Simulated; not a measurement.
`C[CH2][In]([OH])[F]` + H₂ → `C[CH2][InH][F]` + H₂O at 298.15 K and 1 bar (hydrogenolysis of the In–O bond).

Computed with an electronic-structure code on PBE0-D4/def2-TZVP structures; ΔE is electronic, products minus reactants. CCSD(T)/CBS is the MP2 limit (def2-TZVPP, def2-QZVPP) plus CCSD(T) − MP2 in def2-TZVPP, frozen cores. This one scheme is used for every species. def2 core potentials past Kr. For In outer-core shells are correlated without core-valence functions, which leaves a few kJ/mol of doubt a bond. One conformer a species, not always the lowest.

```json
{"species": "`C[CH2][In]([OH])[F]`", "CCSD(T)/CBS energy (Eh)": "-444.54921", "H − E (kJ/mol)": "232.8", "S (J/(mol·K))": "391.7"}
{"species": "H₂", "CCSD(T)/CBS energy (Eh)": "-1.17544", "H − E (kJ/mol)": "35.1", "S (J/(mol·K))": "130.4"}
{"species": "`C[CH2][InH][F]`", "CCSD(T)/CBS energy (Eh)": "-369.34165", "H − E (kJ/mol)": "209.9", "S (J/(mol·K))": "357.4"}
{"species": "H₂O", "CCSD(T)/CBS energy (Eh)": "-76.37941", "H − E (kJ/mol)": "66.4", "S (J/(mol·K))": "188.7"}
```

H − E and S are ideal-gas, rigid-rotor, harmonic terms from PBE0-D4/def2-TZVP, for one conformer and one mirror image of each species. For small species the MP2-based limit differs from directly extrapolated CCSD(T) by up to some mEh (0.8 for H₂); such offsets cancel only in part. 1 Eh = 2625.50 kJ/mol, R = 8.31446 J/(mol·K).

Question: By hand: ΔE, ΔH, ΔS and ΔG.

Answer: ΔE = (-369.34165) + (-76.37941) − (-444.54921) − (-1.17544) = 0.00359 Eh = 9.4 kJ/mol. Δ(H − E) = 209.9 + 66.4 − 232.8 − 35.1 = 8.4, so ΔH = 17.8 kJ/mol. ΔS = 357.4 + 188.7 − 391.7 − 130.4 = 24.0 J/(mol·K). ΔG = 17.8 − 298.15 × (24.0)/1000 = 10.6 kJ/mol.

Question: By hand: the equilibrium constant, and the temperature at which ΔG would vanish if ΔH and ΔS stayed fixed.

Answer: log₁₀ K = −ΔG/(RT ln 10) = -1.9. ΔG = 0 at ΔH/ΔS = 742 K.

TΔS isn't small against ΔH here. A doubt of 5 kJ/mol in ΔE shifts log₁₀ K by 0.9 here. Other conformers and mirror images would add mixing entropy, several J/(mol·K) or more a flexible species. Modes under 60 cm⁻¹, often nearly free rotors, make the harmonic entropy too high. These are equilibria of isolated gas molecules and say nothing of rates. Largest T1 diagnostic: 0.015 (customary marks: 0.02 for closed shells, 0.045 for open ones).

Wall-clock times of runs on species here (2 to 11 atoms): CCSD(T)/def2-QZVPP single point (2 runs), 0.15 to 1.4 s each on 2 threads; PBE0-D4/def2-TZVPP single point (4 runs), 0.05 to 3.2 s each on 2 to 4 threads; PBE0-D4/def2-TZVP relaxation (4 runs), 0.15 s to 2.2 min each on 2 to 4 threads; MP2/def2-QZVPP single point (2 runs), 16 to 24 s each on 4 threads; PBE0-D4/def2-TZVP vibrational analysis (4 runs), 0.15 s to 2.9 min each on 2 to 4 threads; CCSD(T)/def2-TZVPP single point (4 runs), 0.1 s to 5.8 min each on 2 to 4 threads. The processor was Arm Neoverse V2 (where recorded). Some hosts were shared, so the times are rough. The program was a development build.
